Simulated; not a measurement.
Compare A (`C=[N][AlH][SiH3]`) with its isomer B (`C[N]1[AlH][SiH2]1`).

Computed with an electronic-structure code on PBE0-D4/def2-TZVP structures; ΔE is electronic, products minus reactants. CCSD(T)/CBS is the MP2 limit (def2-TZVPP, def2-QZVPP) plus CCSD(T) − MP2 in def2-TZVPP, frozen cores. Functionals use def2-TZVPP. B3LYP here is the variant with VWN-RPA as its local correlation; programs differ in this. One conformer a species, not always the lowest.

Problem. Which isomer does CCSD(T)/CBS put lower? Give the gap. (An estimate is asked.)

Solution. The program gave: B, by 15.4 kJ/mol.

Problem. Give E(B) − E(A) in kJ/mol with B3LYP, LDA (SPW92), PBE0-D4, CCSD(T)/def2-SVP, CCSD/def2-TZVPP, PBE-D4, MP2/def2-TZVPP. (Best estimate.)

Solution. The calculation gave: B3LYP 2.1, LDA (SPW92) -44.7, PBE0-D4 -23.6, CCSD(T)/def2-SVP 1.8, CCSD/def2-TZVPP -7.8, PBE-D4 -18.4, MP2/def2-TZVPP -27.4. The order is the other way round with B3LYP, CCSD(T)/def2-SVP.

Problem. Does the order hold for the free energy at 298.15 K (harmonic terms from PBE0-D4)? (Estimate.)

Solution. Computed: No: G(B) − G(A) = +7.1 kJ/mol, for one conformer each. Modes under 60 cm⁻¹, often nearly free rotors, make the harmonic entropy too high.

Largest T1 diagnostic: 0.015.

At CCSD(T), def2-SVP lies +17.2 kJ/mol from the extrapolated value and def2-TZVPP +4.2 kJ/mol. In def2-TZVPP, CCSD(T) changes the Hartree–Fock value by −33.6 kJ/mol (the triples alone add −3.4 kJ/mol) and MP2 changes it by −49.8 kJ/mol.

Wall-clock times of runs on species here (10 atoms): PBE-D4/def2-TZVPP single point (2 runs), 2.6 to 3.7 s each; PBE0-D4/def2-TZVPP single point (2 runs), 2.9 to 4.1 s each; CCSD(T)/def2-TZVPP single point (2 runs), 43 to 91 s each; PBE0-D4/def2-TZVP vibrational analysis (2 runs), 2.1 to 2.9 min each. They ran on 2 threads of Arm Neoverse V1 or Intel Xeon 6975P-C. The hosts were shared with other jobs. The program was a development build.
